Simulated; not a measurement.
`[CH3][SnH]([Cl])[O][SiH3]` + NH₃ → `[CH3][SnH]([NH2])[Cl]` + `O[SiH3]` at 400 K and 1 bar (ligand exchange at the Sn–O bond).

Isolated molecules relaxed with PBE0-D4/def2-TZVP; ΔE leaves out vibrations. CCSD(T)/CBS is the MP2 limit (def2-TZVPP, def2-QZVPP) plus CCSD(T) − MP2 in def2-TZVPP, frozen cores. This one scheme is used for every species. def2 core potentials past Kr. For Sn outer-core shells are correlated without core-valence functions, which leaves a few kJ/mol of doubt a bond. Each species was taken in one conformer, which may not be the lowest.

```
                    species  CCSD(T)/CBS energy (Eh)  H − E (kJ/mol)  S (J/(mol·K))
`[CH3][SnH]([Cl])[O][SiH3]`              -1080.43028           236.2          480.0
                        NH₃                -56.50880           104.2          203.1
    `[CH3][SnH]([NH2])[Cl]`               -770.22867           217.3          412.9
                  `O[SiH3]`               -366.69042           120.0          276.4
```

H − E and S are ideal-gas, rigid-rotor, harmonic terms from PBE0-D4/def2-TZVP, for one conformer and one mirror image of each species. 1 Eh = 2625.50 kJ/mol, R = 8.31446 J/(mol·K).

Q: By hand: ΔE, ΔH, ΔS and ΔG.

A: ΔE = (-770.22867) + (-366.69042) − (-1080.43028) − (-56.50880) = 0.01999 Eh = 52.5 kJ/mol. Δ(H − E) = 217.3 + 120.0 − 236.2 − 104.2 = -3.1, so ΔH = 49.4 kJ/mol. ΔS = 412.9 + 276.4 − 480.0 − 203.1 = 6.2 J/(mol·K). ΔG = 49.4 − 400 × (6.2)/1000 = 46.9 kJ/mol.

Q: By hand: the equilibrium constant, and the temperature at which ΔG would vanish if ΔH and ΔS stayed fixed.

A: log₁₀ K = −ΔG/(RT ln 10) = -6.1. ΔG = 0 at ΔH/ΔS = 7968 K, far beyond where these terms or the molecules hold.

The number of gas molecules stays the same, so ΔS is small and ΔH decides. A doubt of 5 kJ/mol in ΔE shifts log₁₀ K by 0.7 here. Other conformers and mirror images would add mixing entropy, several J/(mol·K) or more a flexible species. Modes under 60 cm⁻¹, often nearly free rotors, make the harmonic entropy too high. These are equilibria of isolated gas molecules and say nothing of rates. Largest T1 diagnostic: 0.012 (customary marks: 0.02 for closed shells, 0.045 for open ones).

Wall times of runs on species here (4 to 12 atoms): PBE0-D4/def2-TZVPP single point (4 runs), 0.46 to 4.3 s each on 2 to 4 threads, plus one NVIDIA H100 GPU for one of the runs; CCSD(T)/def2-TZVPP single point (4 runs), 1.6 s to 2.7 min each on 2 to 4 threads, plus one NVIDIA H100 GPU for one of the runs; MP2/def2-QZVPP single point (3 runs), 4.3 to 19 s each on 2 to 4 threads, plus one NVIDIA H100 GPU for one of the runs; PBE0-D4/def2-TZVP vibrational analysis (4 runs), 7.5 s to 2.7 min each on 2 to 4 threads, plus one NVIDIA H100 GPU for one of the runs. They ran on AMD EPYC 7R13 or Arm Neoverse V1 (where recorded). Some hosts and some GPUs were shared with other jobs. The program was a development build.
